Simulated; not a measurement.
Tl2+, configuration [Kr] 4d10 4f14 5s2 5p5.75 5d10 6s1.25 (fractional occupations, a model configuration). All-electron calculation, scalar-relativistic Kohn-Sham, TASK exchange with Perdew-Wang LDA correlation, spin-polarised, spherical densities, finite nucleus; open shells are filled with parallel spins first (spin-orbit coupling, left out, can overturn this in heavy ions); meta-GGA in the generalised Kohn-Sham scheme; Fermi nuclear charge, rms radius 5.4759 fm. Program: a radial shooting solver on a logarithmic mesh with Libxc functionals.

Unscreened Slater integrals over Kohn-Sham orbitals (hartree). They are taken over the spin-up orbitals.

F0(6s,6s): 0.41067
F0(6s,5d): 0.48121
G2(6s,5d): 0.10898
F0(6s,5p): 0.50506
G1(6s,5p): 0.041881
F0(5d,5d): 0.67091
F2(5d,5d): 0.34808
F4(5d,5d): 0.23130
F0(5d,5p): 0.75647
F2(5d,5p): 0.37778
G1(5d,5p): 0.45991
G3(5d,5p): 0.28490
F0(5p,5p): 0.89074
F2(5p,5p): 0.47849

Derived for the open shells (J is the average intra-shell exchange parameter used in DFT+U). 5p: J = F2/5 = 0.09570 hartree.

The run behind this took 0.44 s of wall time on one thread (processor not recorded).
